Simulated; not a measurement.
Results of a calculation; reference values are marked as such.
The mean radii <r> (bohr) of the occupied orbitals of an atom or ion are listed with their occupations. Level of theory: Dirac Kohn-Sham, PBE, spin-unpolarised, spherical densities, finite nucleus; Fermi nuclear charge, rms radius of each element as measured or else 0.836 A^(1/3) + 0.57 fm (a radial shooting solver on a logarithmic mesh with Libxc functionals).

orbital  occ.      <r>
1s1/2       2  0.01505
2s1/2       2  0.06253
2p1/2       2  0.05103
2p3/2       4  0.06045
3s1/2       2   0.1626
3p1/2       2   0.1532
3p3/2       4   0.1703
3d3/2       4   0.1475
3d5/2       6   0.1526
4s1/2       2   0.3565
4p1/2       2   0.3563
4p3/2       4   0.3915
4d3/2       4   0.3923
4d5/2       6   0.4033
4f5/2       6   0.4043
4f7/2       8   0.4101
5s1/2       2   0.7696
5p1/2       2   0.8112
5p3/2       4   0.8949
5d3/2       4    1.052
5d5/2       6    1.086
6s1/2       2    1.782
6p1/2       2    2.019
6p3/2       1    2.233

Name the element and its charge. Open shells, if any, fill j = l - 1/2 first.

Answer. Z = 86, radon, charge +3: Rn3+ in [Hg] 6p3. The 1s radius gives Z: for a bare nucleus <r> = (2 gamma + 1)/(2Z) with gamma = sqrt(1 - (Z/c)^2), 0.01487 bohr for Z = 86, and screening makes it slightly larger (0.01505 here). The occupations add up to 83, and the charge is Z minus that.

The calculation behind this took 0.18 s of wall time on one thread (processor not recorded).
